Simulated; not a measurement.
Reactions of C2H6OSeSi (`O=CC([SiH3])[SeH]`).

Isolated molecules relaxed with PBE0-D4/def2-TZVP; ΔE leaves out vibrations. CBS: MP2 limit from def2 TZ/QZ plus the TZ coupled-cluster correction, frozen cores. This one scheme is used for every species. DFT in def2-TZVPP. Elements past krypton have def2 core potentials. For Se, Sn outer-core shells are correlated without core-valence functions, which leaves a few kJ/mol of doubt a bond. Scalar relativity is left out up to krypton. One conformer a species, not always the lowest. Close contacts that the SMILES don't draw, and that count in the energies: Se···B 2.35 Å in `CBC[SeH]`.

```json
{"reaction": "`O=CC([SiH3])[SeH]` + `N=C[SiH3]` → `N=C([SiH3])[SeH]` + `O=CC[SiH3]`", "CCSD(T)/CBS(def2) (kcal/mol)": "?"}
{"reaction": "`O=CC([SiH3])[SeH]` + `S=CS` → `O=CSC=S` + `[SiH3]C[SeH]`", "CCSD(T)/CBS(def2) (kcal/mol)": "-1.1"}
{"reaction": "`O=CC([SiH3])[SeH]` + `OC(F)[SiH3]` → `OC(F)([SiH3])[SeH]` + `O=CC[SiH3]`", "CCSD(T)/CBS(def2) (kcal/mol)": "0.9"}
{"reaction": "`O=CC([SiH3])[SeH]` + `[Cl][SnH2][Cl]` → `[Cl][SnH]([Cl])[SeH]` + `O=CC[SiH3]`", "CCSD(T)/CBS(def2) (kcal/mol)": "-29.5"}
{"reaction": "`O=CC([SiH3])[SeH]` + `CBC` → `CBC[SeH]` + `O=CC[SiH3]`", "CCSD(T)/CBS(def2) (kcal/mol)": "-4.2"}
{"reaction": "`O=CC([SiH3])[SeH]` + `BC[SiH2]Cl` → `BC(C=O)[SiH2]Cl` + `[SiH3]C[SeH]`", "CCSD(T)/CBS(def2) (kcal/mol)": "1.3"}
{"reaction": "`O=CC([SiH3])[SeH]` + `CC=C=N` → `CC([SeH])=C=N` + `O=CC[SiH3]`", "CCSD(T)/CBS(def2) (kcal/mol)": "?"}
{"reaction": "`O=CC([SiH3])[SeH]` + `[F][AlH][F]` → `[F][Al]([F])[SeH]` + `O=CC[SiH3]`", "CCSD(T)/CBS(def2) (kcal/mol)": "-36.9"}
```

Task: Fill in the missing values. (Best estimate.)

Result: Computed: `O=CC([SiH3])[SeH]` + `N=C[SiH3]` → `N=C([SiH3])[SeH]` + `O=CC[SiH3]`: -6.0 kcal/mol; `O=CC([SiH3])[SeH]` + `CC=C=N` → `CC([SeH])=C=N` + `O=CC[SiH3]`: -0.3 kcal/mol.

Largest T1 diagnostic: 0.019, for `O=CSC=S`.

Wall times of runs on species here (4 to 12 atoms): PBE0-D4/def2-TZVPP single point (19 runs), 1.6 to 5 s each; PBE0-D4/def2-TZVP relaxation (19 runs), 9.5 to 72 s each; CCSD(T)/def2-TZVPP single point (19 runs), 8.1 s to 6.5 min each; PBE0-D4/def2-TZVP vibrational analysis (15 runs), 21 s to 2.9 min each. They ran on 2 to 4 threads of various AMD EPYC, Arm Neoverse and Intel Xeon processors (where recorded). Some hosts were shared, so the times are rough. The program was a development build.
